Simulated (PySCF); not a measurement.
**Computed properties of B(Cl)(OH)2(NH3) (BClH5NO2), SMILES N.OB(O)Cl (of its parts, which are bonded in the computed structure), neutral, multiplicity 1**

B(Cl)(OH)2(NH3) (BClH5NO2), SMILES N.OB(O)Cl (of its parts, which are bonded in the computed structure), neutral, multiplicity 1. Geometry optimised at B3LYP-D3(BJ)/def2-SVP. The structure was generated by enumeration; whether it is a known compound was not checked. The values are those of a single conformer. All values are computed for the isolated molecule unless a solvent is named; none is compared with measurement here.

**Structure.** All 24 harmonic modes at B3LYP-D3(BJ)/def2-SVP (PySCF) are real, so it is a minimum.

**Vibrations.** The strongest infrared lines (harmonic, unscaled, degenerate partners summed) lie at 1144 cm⁻¹ (305 km/mol, B 42 %, H 41 %, O 16 %), 1308 cm⁻¹ (297 km/mol, B 71 %, O 19 %, H 8 %), 1075 cm⁻¹ (253 km/mol, H 64 %, B 20 %, O 15 %). The softest mode is at 120 cm⁻¹ and the zero-point energy is 46.6 kcal/mol.

**Electronic structure.** M06-2X/def2-TZVP (PySCF) places the frontier levels at -9.20 and 0.66 eV, a gap of 9.86 eV, and gives a dipole moment of 4.22 D and a mean polarisability of 44.6 bohr³. PBE/def2-TZVP (PySCF) at the same geometry gives -6.21 and -0.74 eV, so its gap is 4.39 eV narrower. An orbital gap is neither the optical nor the fundamental gap.

**Excitations.** TDA-ωB97X/def2-SVPD (PySCF) has S1 at 7.52 eV (165 nm, f = 0.024, weak); the most intense of the 10 singlets computed lies at 8.01 eV (f = 0.15). T1 (TDA) is at 7.43 eV, 0.09 eV under S1. TDA-PBE/def2-SVPD (PySCF) puts S1 at 5.29 eV. No vertical singlet excitation falls in the visible range (under 3.1 eV).

**NMR.** GIAO shifts at PBE0/pcSseg-1 (PySCF) (non-relativistic, atoms alike by connectivity averaged): ¹H from 1.7 to 3.0 ppm against TMS; ¹¹B at -9.4 ppm against BF3. Without spin–orbit terms, shifts of atoms bonded to Cl or Br come out too high.
